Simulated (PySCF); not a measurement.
**How the electrostatic solvation energy scales with the dielectric constant**

System: HBe, charge +1, singlet, geometry from GFN2-xTB (such geometries of metal compounds can be far from the true shape). Level: M062X/6-31G* run with PySCF. Sums are taken with unrounded values, so a last digit can differ.

IEF-PCM at a fixed geometry gives E(solvent) - E(gas) = -98.44 kcal/mol in water (ε = 78.3553). Other solvents: 2-propanol (ε = 19.264), dichloromethane (ε = 8.93), tetrahydrofuran (ε = 7.4257).

Question: Estimate the other solvents by scaling with f(ε) = 1 - 1/ε (Born, for a charge).

Answer: f = 0.9872 for water; each estimate is -98.44 × f(ε)/0.9872.
| solvent | f(ε) | estimate (kcal/mol) | IEF-PCM run (kcal/mol) |
|---|---|---|---|
| 2-propanol | 0.9481 | -94.53 | -94.22 |
| dichloromethane | 0.8880 | -88.54 | -87.83 |
| tetrahydrofuran | 0.8653 | -86.28 | -85.44 |
A sphere with this energy has the Born radius q²f/(2|ΔE|) = 1.67 Å. Cavity and dispersion terms are in neither column.
